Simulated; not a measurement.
System: CH₃Br₃GeO (charge 0, singlet). 
Coordinates optimised at B3LYP-D3(BJ)/def2-TZVP:
```
O
C 1 1.4299
H 2 1.0889 1 106.52
H 2 1.0927 3 109.13 1 120.25
H 2 1.0927 3 109.13 4 119.50
Ge 1 1.7583 2 120.13 3 -180.00
Br 6 2.2874 1 105.99 2 -180.00
Br 6 2.3103 1 110.03 2 59.82
Br 6 2.3103 1 110.03 2 -59.82
```
Charge 0, spin multiplicity 1.

Basis-set convergence of Hartree-Fock and CCSD(T) correlation energies (hartree) with the program. Correlated levels leave the core frozen unless marked. Spin-orbit coupling is left out. Frozen are the shells of the preceding noble gas and the d and f shells that filled before the atom's block. Non-relativistic.

```tsv
basis	functions	E(HF)	E(corr, CCSD(T))
cc-pVDZ	151	-9907.12450	-0.82559
cc-pVTZ	274	-9907.47405	-1.09388
cc-pVQZ	472	-9907.49569	-1.18708
```

Extrapolating the two largest sets (X = 3 and 4) as X^-3: E(corr) = (64·(-1.18708) - 27·(-1.09388))/37 = -1.2551 Eh, an estimate of the basis-set limit. The largest set recovers 94.6 % of it, the smallest 65.8 %.
